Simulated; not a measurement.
Frontier orbitals of C$_{2}$H$_{5}$BO$_{2}$ (`C=COBO`).

Z-matrix (Å, degrees):
```
C
C 1 1.324
H 1 1.081 2 119.4
H 1 1.083 2 122.2 3 179.6
O 2 1.358 1 125.7 3 -179.1
H 2 1.085 1 122.3 3 -1.5
B 5 1.362 2 123.8 1 -42.5
O 7 1.354 5 116.1 2 172.0
H 7 1.199 5 121.2 2 -9.2
H 8 0.958 7 112.6 5 177.4
```

Charge 0, multiplicity 1. Geometry: relaxed with PBE0-D4/def2-TZVP. It is one conformer, not always the lowest. Basis def2-TZVPP, the Gaussian-basis code of the program.

```csv
functional,HOMO (eV),LUMO (eV),gap (eV)
PBE,-6.08,-0.84,5.24
revPBE,-6.00,-0.73,5.27
BLYP,-5.93,-0.72,5.21
PBE0,-7.26,0.19,7.45
r2SCANh,-6.73,-0.16,6.57
r2SCAN0,-7.41,0.38,7.79
HSE06 (plane-wave form),-6.86,-0.20,6.66
BHLYP,-8.30,1.22,9.52
ωB97M-V,-9.54,2.13,11.67
```

A quarter of exact exchange (PBE0) shifts PBE's HOMO by −1.18 eV and its LUMO by +1.03 eV; full exchange at long range (ωB97M-V) shifts them by −3.45 and +2.97 eV. The gap opens from 5.24 to 11.66 eV, since occupied levels lose self-interaction and empty ones feel all the electrons. A positive LUMO is unbound and depends on the basis.

Wall-clock times of runs on this molecule (10 atoms): PBE0-D4/def2-TZVPP single point, 3.2 s; B97M-V/def2-TZVPP single point, 12 s; wB97M-V/def2-TZVPP single point, 14 s; PBE0-D4/def2-TZVP relaxation, 33 s; PBE0-D4/def2-TZVP vibrational analysis, 2.6 min. They ran on 2 threads of Arm Neoverse V2. The hosts were shared, and the program was a development build.
